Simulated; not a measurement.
**Worked example: C2H5FSn + C3H7N → C2H7NSn + C3H5F**

Gas-phase species: C2H5FSn `C[CH2][Sn][F]`, singlet; C3H7N (allylamine) `C=CCN`, singlet; C2H7NSn `C[CH2][Sn][NH2]`, singlet; C3H5F `C=CCF`, singlet. The partners trade F for NH2: Sn–F and C–NH2 bonds give way to Sn–NH2 and C–F.

Shapes, held fixed at every level: PBE0-D4/def2-TZVP. Flexible molecules stand in one conformer, not always the lowest. Programs: an electronic-structure code. Electronic energies: no zero-point or thermal term.

At CCSD(T)/def2-TZVPP; 1 Eh = 2625.50 kJ/mol:

```
species  energy (Eh)
C2H5FSn  -392.502730
  C3H7N  -172.948394
C2H7NSn  -348.614554
  C3H5F  -216.815539
```

Q: Work out ΔE of the reaction at this level.

A: 
1. Products less reactants: (-348.614554) + (-216.815539) − [(-392.502730) + (-172.948394)] = 0.021031 Eh = +55.2 kJ/mol.

Other levels give +57.3 (CCSD/def2-TZVPP) to +64.2 kJ/mol (wB97X-V/def2-TZVPP). No measured value is set beside it here. For atoms past krypton def2 sets carry core potentials with scalar relativity. Outer-core shells of Sn are correlated, in sets that cover them unevenly.

Timing: 28 timed runs behind this (inputs of 9 to 11 atoms) took 1.8 s to 3 min of wall time each (median 5.5 s), on 1 to 4 threads of various AMD EPYC and Arm Neoverse processors (where recorded). Some hosts were shared with other jobs. The program was a development build.
